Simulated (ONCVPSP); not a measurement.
# Configuration tests for U (Z = 92) (ONCV)

```json
{"Element": "uranium (U)", "Generator": "ONCVPSP 4.0.1", "Type": "optimised norm-conserving Vanderbilt (ONCV)", "Functional": "PBE", "Relativity": "scalar-relativistic", "Frozen core": "[Xe] 4f14 5d10", "Valence charge": "14", "Reference configuration": "5f3 6s2 6p6 6d1 7s1.5 7p0.5", "Partial waves": "6s+7s: rc 2.70 bohr, ncon 5, nbas 9, qcut 5.8 1/bohr, 2 projectors; 6p+7p: rc 3.55 bohr, ncon 4, nbas 9, qcut 3.4 1/bohr, 2 projectors; 6d: rc 4.00 bohr, ncon 5, nbas 10, qcut 3.8 1/bohr, 3 projectors, debl 2.5 Ha; 5f: rc 1.50 bohr, ncon 4, nbas 9, qcut 12.6 1/bohr, 2 projectors, debl 3 Ha", "Local potential": "polynomial inside 1.25 bohr (lpopt 5, dvloc0 2 Ha)", "Core correction": "none"}
```

Energies are relative to the spin-unpolarised reference configuration 5f3 6s2 6p6 6d1 7s1.5 7p0.5; without spin polarisation the order of configurations can differ from experiment.

(1) Give the all-electron excitation energy and the error of the potential for: 5f3 6s2 6p6 6d1 7s2 7p0; 5f3 6s2 6p6 6d1 7s1 7p0; 5f3 6s2 6p6 6d1 7s0 7p0; 5f3 6s2 6p6 6d0 7s2 7p1.

Note: ghosts flagged at negative energy: s at -130.1 eV; GHOST(+) flagged for p at 42.4 eV. A true bound ghost makes a file unfit for plane-wave use.

## Answers

(1)

| valence configuration | charge | ΔE all-electron (eV) | error AE − PS (meV) |
| --- | --- | --- | --- |
| 5f3 6s2 6p6 6d1 7s2 7p0 | 0 | -1.567 | +0.7 |
| 5f3 6s2 6p6 6d1 7s1 7p0 | +1 | 5.140 | -3.6 |
| 5f3 6s2 6p6 6d1 7s0 7p0 | +2 | 17.188 | -16 |
| 5f3 6s2 6p6 6d0 7s2 7p1 | 0 | 0.027 | -3.8 |

The ONCVPSP run behind this took 7.8 s on one thread (processor not recorded).
